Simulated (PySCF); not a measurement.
**How methods differ on the ionisation energy of Th⁶⁶⁺**

Th⁶⁶⁺ [Ar] 3d6 (5D) → Th⁶⁷⁺ [Ar] 3d5 (6S), as a difference of total energies. Computed with PySCF 2.14 in an even-tempered Gaussian basis (17 s from 20 bohr⁻², ratio 2.5; 13 p from 26 bohr⁻², ratio 2.5; 7 d from 26 bohr⁻², ratio 2.5; 4 f from 99 bohr⁻², ratio 2.7; 3 g from 150 bohr⁻², ratio 2.7), with scalar relativity by spin-free X2C-1e. Correlated levels: outer shells: [Ne] frozen; virtual orbitals above 40 to 60 times the deepest correlated orbital energy dropped. The calculations carry no spin-orbit coupling.

| method | ionisation energy (eV) |
| --- | --- |
| UHF | 7701.1 |
| LDA | 7702.2 |
| PBE | 7704.4 |
| PBE0 | 7704.1 |
| r2SCAN | 7704.9 |
| TPSS | 7703.9 |
| BLYP | 7704.9 |
| MP2 (outer shells) | 7702.4 |
| SCS-MP2 (outer shells) | 7702.6 |

Spin-orbit coupling is strong in these open shells (close to jj coupling). The scalar numbers leave it out and a first-order estimate fails, so it can dominate the gap to the real levels.

Breit and QED terms and the two-electron picture change are absent.

For comparison: 7650 ± 40 eV (theoretical estimate listed by NIST; NIST Atomic Spectra Database, ionization energies).
